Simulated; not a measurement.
Program: an electronic-structure code. Geometries: PBE0-D4/def2-TZVP. ΔE: electronic, gas phase. CCSD(T)/CBS adds triple-zeta CCSD(T) − MP2 to the extrapolated MP2 energy (def2 sets, frozen cores). This one scheme is used for every species. Functionals use def2-TZVPP. B3LYP here is the variant with VWN-RPA as its local correlation; programs differ in this. For Br outer-core shells are correlated without core-valence functions, which leaves a few kJ/mol of doubt a bond. Scalar relativity is left out up to krypton. Each species was taken in one conformer, which may not be the lowest.

Consider the silylene formation by 1,1-elimination: `C[SiH2]BBr` → `BBr` + `C[SiH]`.

```json
{"level": "PBE-D4", "ΔE (kcal/mol)": "54.6"}
{"level": "ωB97X-V", "ΔE (kcal/mol)": "55.0"}
{"level": "r2SCAN", "ΔE (kcal/mol)": "56.7"}
{"level": "B3LYP", "ΔE (kcal/mol)": "47.9"}
{"level": "HF/def2-TZVPP", "ΔE (kcal/mol)": "46.4"}
{"level": "SCS-MP2/def2-TZVPP", "ΔE (kcal/mol)": "51.6"}
{"level": "HF/def2-QZVPP", "ΔE (kcal/mol)": "46.4"}
{"level": "MP2/CBS(def2)", "ΔE (kcal/mol)": "55.8"}
```

Task: What does CCSD(T)/CBS give? (Best estimate.)

Result: Computed: +52.6 kcal/mol. The listed levels differ from it by 2.0, 2.4, 4.1, -4.7, -6.2, -1.0, -6.2, 3.2 kcal/mol.

Largest T1 diagnostic among the species: 0.012.

In def2-TZVPP, CCSD(T) changes the Hartree–Fock value by +4.8 kcal/mol (the triples alone add +1.1 kcal/mol) and MP2 changes it by +7.9 kcal/mol. From PBE to PBE0 (25 % exact exchange), in def2-TZVPP and without D4, ΔE moves by +1.8 kcal/mol. The D4 term adds +3.4 kcal/mol with B3LYP and +1.9 kcal/mol with PBE0; it sums over pairs of atoms, weighted by their polarisabilities, and B3LYP, whose exchange is more repulsive, gets the larger term.

CCSD(T)/CBS has its own doubt, a few kJ/mol and more with outer-core shells, so smaller differences from it don't rank the levels.

Wall times of runs on species here (4 to 10 atoms): PBE-D4/def2-TZVPP single point (3 runs), 1.1 to 2 s each on 2 to 4 threads; CCSD(T)/def2-TZVPP single point (3 runs), 4.1 to 68 s each on 2 to 4 threads; MP2/def2-QZVPP single point, 16 s on 4 threads; CCSD(T)/def2-QZVPP single point (2 runs), 42 s to 3.9 min each on 2 threads. The processor was Intel Xeon at 2.6 GHz (where recorded). Some hosts were shared with other jobs. The program was a development build.
